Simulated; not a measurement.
A set of 12 reactions (substitution), with CCSD(T)/CBS values in kJ/mol:

```tsv
reaction	ΔE
`CC[O][Sn]([CH3])([Cl])[Cl]` + `[CH3][In]([OH])[Cl]` → `CC[O][In]([CH3])[Cl]` + `[CH3][Sn]([OH])([Cl])[Cl]`	-3.4
`BCB(C)Cl` + `[OH][Mo]([OH])([F])([F])([F])[Cl]` → `C[O][Mo]([OH])([F])([F])([F])[Cl]` + `BCBCl`	56.2
`C=COCC` + CH₃OH → `C=COCOC` + CH₄	7.4
`SC[O][SnH3]` + CH₃SH → `CSCS` + `[OH][SnH3]`	-31.2
`C=C=NC(=N)Cl` + H₂Se → `N=C(Cl)[SeH]` + `C=C=N`	2.2
`N[SiH2]CBS` + H–F → `N[SiH2]CF` + `BS`	141.8
`CC#CC` + H₂S → `CC#CS` + CH₄	14.2
`C#CO[CH2][AlH][OH]` + `O[SiH3]` → `[OH][AlH][CH2]O[SiH3]` + `C#CO`	41.6
`C/C(Br)=C\F` + CH₃OH → `CO/C(C)=C\F` + HBr	6.6
`C[NH][GeH2][Cl]` + H₂Se → `C[SeH]` + `[NH2][GeH2][Cl]`	-31.6
`CC(=S)CI` + CH₃NH₂ → `CNC(C)=S` + `CI`	-49.8
`CC(C)[O][AlH2]` + `[CH3][GeH]([SH])[Cl]` → `C[S][GeH]([CH3])[Cl]` + `CC[O][AlH2]`	31.4
```

Gas-phase electronic energies from the program, PBE0-D4/def2-TZVP geometries. CCSD(T)/CBS is the MP2 limit (def2-TZVPP, def2-QZVPP) plus CCSD(T) − MP2 in def2-TZVPP, frozen cores. This one scheme is used for every species. Double bonds are as drawn, so ΔE can hold a change between cis and trans. DFT in def2-TZVPP. B3LYP here is the variant with VWN-RPA as its local correlation; programs differ in this. Elements past krypton have def2 core potentials. For Br, Ge, I, In, Mo, Se, Sn outer-core shells are correlated without core-valence functions, which leaves a few kJ/mol of doubt a bond. Scalar relativity is left out up to krypton. Each species was taken in one conformer, which may not be the lowest.

(1) Give the mean, mean absolute and largest difference (level minus CCSD(T)/CBS, kJ/mol) for: PBE-D4, r2SCAN-D4, PBE0-D4, B3LYP-D4, ωB97M-V, B2PLYP, PBE, r2SCAN, MP2/def2-TZVPP, CCSD(T)/def2-TZVPP, MP2/def2-QZVPP, SCS-MP2/def2-QZVPP, HF/CBS(def2), MP2/CBS(def2). (Best estimate.)

The largest T1 diagnostic in the set is 0.025, for `[OH][Mo]([OH])([F])([F])([F])[Cl]` (customary mark 0.02).

CCSD(T)/CBS is a level of theory with its own doubt, and the functionals carry their triple-zeta basis error, so these figures describe this set and don't rank the functionals.

Results:

(1) The program gave:
```tsv
level	mean	mean absolute	largest
PBE-D4	-3.3	5.1	-16.0
r2SCAN-D4	-2.8	6.2	-20.3
PBE0-D4	-1.7	4.2	-16.2
B3LYP-D4	-3.9	5.9	-16.3
ωB97M-V	-1.6	4.5	-12.1
B2PLYP	-4.0	5.0	-17.9
PBE	-4.5	6.3	-18.6
r2SCAN	-3.1	6.5	-20.7
MP2/def2-TZVPP	0.1	3.5	11.0
CCSD(T)/def2-TZVPP	-0.6	2.1	-4.5
MP2/def2-QZVPP	0.5	4.2	13.5
SCS-MP2/def2-QZVPP	-1.1	2.4	-8.0
HF/CBS(def2)	-4.7	10.1	-40.2
MP2/CBS(def2)	0.7	4.8	15.4
```

Wall times of runs on species here (2 to 15 atoms): PBE-D4/def2-TZVPP single point (45 runs), 0.2 to 16 s each on 2 to 4 threads, plus one NVIDIA H100 GPU for 6 of the runs; r2SCAN-D4/def2-TZVPP single point (45 runs), 0.45 to 12 s each on 2 to 4 threads, plus one NVIDIA H100 GPU for 6 of the runs; MP2/def2-QZVPP single point (32 runs), 3.2 to 38 s each on 2 to 4 threads, plus one NVIDIA H100 GPU for 6 of the runs; PBE0-D4/def2-TZVP vibrational analysis (36 runs), 1.2 s to 4.1 min each on 2 to 4 threads, plus one NVIDIA H100 GPU for 4 of the runs. They ran on various AMD EPYC, Arm Neoverse and Intel Xeon processors (where recorded). Some hosts and some GPUs were shared with other jobs. The program was a development build.
